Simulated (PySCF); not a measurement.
# Working out the ionisation energy of At

At [Xe] 4f14 5d10 6s2 6p5 (2P) → At⁺ [Xe] 4f14 5d10 6s2 6p4 (3P). All numbers are calculated (PySCF 2.14, scalar relativity through the core potential, in aug-cc-pVQZ-PP with ECP60MDF). Frozen: 5s2 5p6 5d10. Energies in hartree (1 hartree = 27.21139 eV):

| part | At (lower) | At⁺ (upper) |
| --- | --- | --- |
| UHF | -261.361313 | -261.031549 |
| CCSD correlation | -0.131566 | -0.100069 |
| (T) | -0.004556 | -0.002801 |

**Question.** What does Hartree-Fock give?

**Answer.** (-261.031549) − (-261.361313) = 0.329764 hartree = 8.973 eV.

**Question.** What do CCSD and CCSD(T) give?

**Answer.** The CCSD correlation energies differ by 0.031497 hartree = 0.857 eV and the triples by 0.001755 hartree = 0.048 eV, so CCSD gives 9.830 eV and CCSD(T) 9.878 eV.

Reference: 9.318 eV (measured; NIST Atomic Spectra Database, ionization energies), between the lowest levels; spin-orbit coupling is absent from the calculation.

What remains against the reference includes basis incompleteness, the frozen core and higher excitations.
